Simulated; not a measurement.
Task: Species: Bk78+. Configuration: [Ar] 3d1 (the NIST ground configuration). Calculated with a radial shooting solver on a logarithmic mesh with Libxc functionals: scalar-relativistic Kohn-Sham, BLYP, spin-polarised, spherical densities, finite nucleus; open shells are filled with parallel spins first (spin-orbit coupling, left out, can overturn this in heavy ions); Fermi nuclear charge, rms radius 5.82 fm (estimated from 0.836 A^(1/3) + 0.57 fm). Some entries of the table are withheld. Estimate them.

orbital,occ.,eigenvalue (Ry),r(max) (bohr)
1s up,1,-10213.52,0.007360
1s down,1,-10213.52,0.007360
2s up,1,-2347.268,0.04431
2s down,1,-2346.720,0.04430
2p up,3,-2005.301,(1)
2p down,3,-2004.818,(2)
3s up,1,-914.4481,0.1223
3s down,1,-913.7014,0.1224
3p up,3,-817.1890,0.1249
3p down,3,-816.4718,0.1249
3d up,1,(3),0.1006
3d down,0,(4),0.1006

Result: 
(1) 2p up r(max) (bohr): 0.03840
(2) 2p down r(max) (bohr): 0.03839
(3) 3d up eigenvalue (Ry): -752.5642
(4) 3d down eigenvalue (Ry): -751.6574

Timing: the run behind this needed 0.13 s on one thread (processor not recorded).
